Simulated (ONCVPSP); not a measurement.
Building the ONCV potential for Ag (Z = 47) (LDA (Perdew-Wang 92), scalar-relativistic).

| Quantity | Value |
| --- | --- |
| Element | Ag (Z = 47) |
| Generator | ONCVPSP 4.0.1 |
| Type | optimised norm-conserving Vanderbilt (ONCV) |
| Functional | LDA (Perdew-Wang 92) |
| Relativity | scalar-relativistic |
| Frozen core | [Ar] 3d10 |
| Valence charge | 19 |
| Reference configuration | 4s2 4p6 4d10 (charge +1) |
| Partial waves | 4s: rc 1.15 bohr, ncon 4, nbas 8, qcut 8.9 1/bohr, 1 projector; 4p: rc 1.00 bohr, ncon 5, nbas 8, qcut 9.5 1/bohr, 2 projectors, debl 1.7 Ha; 4d: rc 1.60 bohr, ncon 5, nbas 10, qcut 10.4 1/bohr, 2 projectors, debl 1.7 Ha |
| Local potential | polynomial inside 0.75 bohr (lpopt 5, dvloc0 0 Ha) |
| Core correction | Teter function, fcfact 1.5, rcfact 1.75 |

In the p channel the program set the typed energies aside and used -2.462, 0.250 Ha.

All-electron outer shells of the reference configuration (LDA (PZ), scalar-relativistic, ld1.x):

```
shell  level (eV)  outermost node (bohr)  outermost maximum (bohr)
   4s     -103.37                   0.44                      0.82
   4p      -66.98                   0.44                      0.87
   4d      -15.92                   0.43                      1.04
```

What the tests gave:

| Item | Value |
| --- | --- |
| Cutoffs needed | 52 Ha and 145 Ha (the cutoffs (Ha) at which the residual kinetic energy of the hardest occupied pseudo-wave falls to 1 and 0.1 mHa per electron) |
| Ghost test | ghosts flagged at negative energy: s at -210.6 eV; GHOST(+) flagged for p at 343.5 eV; a true bound ghost makes a file unfit for plane-wave use |
| Configuration tests | 2 of 4 tests not solved or not reliable |
| rms error of d²Exc/dni dnj | 4.36 mHa without and 0.56 mHa with the model core |

Generation and tests took about 6.2 s on one core of a shared server CPU.
